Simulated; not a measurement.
Gas-phase electronic energies from the program, PBE0-D4/def2-TZVP geometries. CCSD(T)/CBS is the MP2 limit (def2-TZVPP, def2-QZVPP) plus CCSD(T) − MP2 in def2-TZVPP, frozen cores. This one scheme is used for every species. DFT in def2-TZVPP. B3LYP here is the variant with VWN-RPA as its local correlation; programs differ in this. One conformer a species, not always the lowest.

Reaction (formal exchange of groups at the Si–C bond): `O[SiH](O)C#C[SiH3]` + ethylene → `C=C[SiH](O)O` + `C#C[SiH3]`

Is it downhill or uphill in electronic energy at CCSD(T)/CBS, and by how much? (An estimate is asked.)

The program gave: Uphill: ΔE = +0.35 eV.

What do these levels give: LDA (SPW92), B3LYP-D4, r2SCAN0-D4, BHLYP-D4, PBE, CAM-B3LYP? (An estimate is asked.)

Computed: LDA (SPW92) 0.31, B3LYP-D4 0.36, r2SCAN0-D4 0.36, BHLYP-D4 0.36, PBE 0.36, CAM-B3LYP 0.35 eV.

Largest T1 diagnostic among the species: 0.013.

Leaving LDA and LC-ωPBE aside and taking each functional with its dispersion term where it has one, the values, not all of them listed here, spread over 0.05 eV, from ωB97X-V to B2PLYP. LDA lies −0.05 eV from PBE without D4.

Wall times of runs on species here: PBE0-D4/def2-TZVP vibrational analysis (4 runs), 12 s to 2.1 min each. They ran on 2 to 4 threads of AMD EPYC 7R13 or Arm Neoverse V2 (where recorded), plus one NVIDIA H100 GPU for one of the runs. Some shared hosts and GPUs; development build.
